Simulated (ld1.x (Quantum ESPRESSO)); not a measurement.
**Ra: variants of one TM potential**

Base potential:

radium, norm-conserving Troullier–Martins (Kleinman–Bylander form), made with ld1.x (Quantum ESPRESSO) 7.5 (LDA (PZ), scalar-relativistic). Core [Xe] 4f14 5d10, reference 6s2 6p6 6d0 7s2 7p0. Waves: 6s (bound): rc 1.75 bohr; 6d (bound, empty): rc 3.55 bohr; 6p (bound): rc 2.80 bohr. Local part: the p channel. Core correction: Bessel-smoothed model core inside 1.35 bohr.

Occupied shells without a wave of their own: 7s. They enter only through the test configuration that unscreens the potential, and ld1.x also counts them in the model core charge.

Cutoffs, loose and tight: the cutoffs (Ry, on a coarse ladder) from which the occupation-weighted sum of valence levels, in a spherical-Bessel basis at the reference potential, stays within 10 and 1 mRy of its value at 400 Ry. They do not see the model core or the augmentation charge, which bear on the density cutoff. Test errors are all-electron minus pseudo excitation energies from the reference, over the configurations 6s2 6p6 6d0 7s1 7p0; 6s2 6p6 6d0 7s0 7p0; 6s2 6p6 6d0 7s1.5 7p0; 6s1 6p6 6d0 7s2 7p0; 6s2 6p5 6d0 7s2 7p0; 6s2 6p6 6d0 7s0 7p2; 6s2 6p6 6d0 7s0 7p1 (two spin-polarised tests are not counted in the largest error). A dash means not determined; rows that change the core or the reference have their own tests. The largest error is taken over the tests solved by every variant that gives reliable tests at all: 6s1 6p6 6d0 7s2 7p0; 6s2 6p5 6d0 7s2 7p0; 6s2 6p6 6d0 7s0 7p0; 6s2 6p6 6d0 7s1 7p0; 6s2 6p6 6d0 7s1.5 7p0.

With those shells counted twice in exchange and correlation these files are broken, and their errors move erratically; no question is asked of them.

```tsv
change	outcome	cutoff, loose	cutoff, tight	bound ghosts	largest test error (meV)
base	generated, misses its reference levels by 0.62 eV	40 Ry	70 Ry	none	-3122
local potential the d channel	generated, misses its reference levels by 0.43 eV	40 Ry	70 Ry	none	-2395
wave 6d (bound): rc 3.55 bohr becomes 6d (bound): rc 3.38 bohr	generated, misses its reference levels by 0.62 eV	40 Ry	70 Ry	none	-3122
wave 6p (bound): rc 2.80 bohr becomes 6p (bound): rc 1.86 bohr	generated	40 Ry	80 Ry	none	-777
functional PBEsol	generated, misses its reference levels by 0.59 eV	40 Ry	70 Ry	none	-3053
wave 6s (bound): rc 1.75 bohr becomes 6s (bound): rc 2.06 bohr	generated, misses its reference levels by 0.64 eV	35 Ry	55 Ry	none	-3106
```

Timing: 6 timed runs behind this took 2.8 to 5.2 s of wall time each (median 3 s), on one thread (processor not recorded).
